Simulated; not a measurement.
The numbers below are computed, except where a source is named.
Fr, 87 electrons, occupied as [Rn] 7s1. Code: a radial shooting solver on a logarithmic mesh with Libxc functionals. Model: Dirac Kohn-Sham, PBE, spin-unpolarised, spherical densities, finite nucleus; Fermi nuclear charge, rms radius 5.6951 fm.

Normalised radial functions P(r) = r R(r) (large component), r in bohr:

```
   r/bohr * 5d5/2, o 7s1/2 (the largest magnitude, 1.12, reaches the edge; | marks zero, & curves that meet)
0.0008021                             &
0.0009489                             &
 0.001114                             &
 0.001317                             &
 0.001546                             &
 0.001829                             &
 0.002146                             *o
 0.002538                             *o
 0.003003                             *o
 0.003524                             *o
 0.004168                             *o
 0.004892                             *o
 0.005787                             *o
 0.006791                             *o
 0.008033                             *o
 0.009427                             *o
  0.01115                             &
  0.01319                             &
  0.01548                             &
  0.01831                             o*
  0.02149                             o*
  0.02542                            o| *
  0.02983                            o| *
  0.03529                            o|  *
  0.04141                            o|   *
  0.04899                            o|     *
  0.05795                            o|      *
    0.068                             o       *
  0.08044                             |o        *
   0.0944                             |o        *
   0.1117                             | o      *
    0.131                             |o     *
    0.155                             |o *
   0.1819                           * o
   0.2152                     *      o|
   0.2546                *          o |
   0.2987               *           o |
   0.3534                *           o|
   0.4147                      *      |o
   0.4906                             | &
   0.5757                             |  o       *
    0.681                             |  o                *
   0.7991                             |o                        *
   0.9453                            o|                          *
    1.118                         o   |                        *
    1.312                        o    |                   *
    1.552                        o    |             *
    1.822                          o  |        *
    2.155                             o    *
    2.529                             | * o
    2.992                             |*     o
    3.511                             *         o
    4.153                             *          o
    4.912                             *          o
    5.765                             *         o
    6.819                             *        o
    8.003                             *     o
    9.467                             *   o
    11.11                             * o
    13.14                             *o
    15.42                             *o
    18.24                             &
```

5d5/2: eigenvalue -55.254 eV, 2 radial nodes at r = 0.171, 0.476 bohr, <r> = 1.05 bohr, 90 % of the charge inside 1.55 bohr. 7s1/2: eigenvalue -2.170 eV, 6 radial nodes at r = 0.0170, 0.0691, 0.177, 0.393, 0.862, 2.13 bohr, <r> = 5.52 bohr, 90 % of the charge inside 8.23 bohr.

Time and hardware: the run behind this needed 0.2 s of wall time on one thread (processor not recorded).
